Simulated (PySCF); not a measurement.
These are TPSSh-D3(BJ)/def2-TZVP // B3LYP-D3(BJ)/def2-TZVP in PySCF values and carry that method's errors. Isolated molecules, 0 K electronic values unless said otherwise. One relaxed conformer stands for a flexible species; it need not be the lowest. Excitations are Tamm–Dancoff values on a coarser integration grid. The basis has no diffuse functions, so Rydberg states are missing or too high.

Reference species (SMILES): `C1=CSC[CH+]1` (charge +1, multiplicity 1).

```
Property                Result
-------------------  ---------
T1 excitation (TDA)    2.65 eV
HOMO–LUMO gap          4.07 eV
S1 excitation (TDA)    4.94 eV
HOMO                 -12.93 eV
```

Changed species: `[CH+]1SC=CC1` (not the most basic site) (proton added at C1; the reference has proton added at C3).

**Question.** What does the change do to the T1 excitation (TDA), HOMO–LUMO gap, S1 excitation (TDA) and HOMO?

**Answer.** the T1 excitation (TDA) falls by 0.13 eV, to 2.52 eV; the HOMO–LUMO gap falls by 0.18 eV, to 3.89 eV; the S1 excitation (TDA) falls by 0.69 eV, to 4.25 eV; the HOMO rises by 0.24 eV, to -12.69 eV.
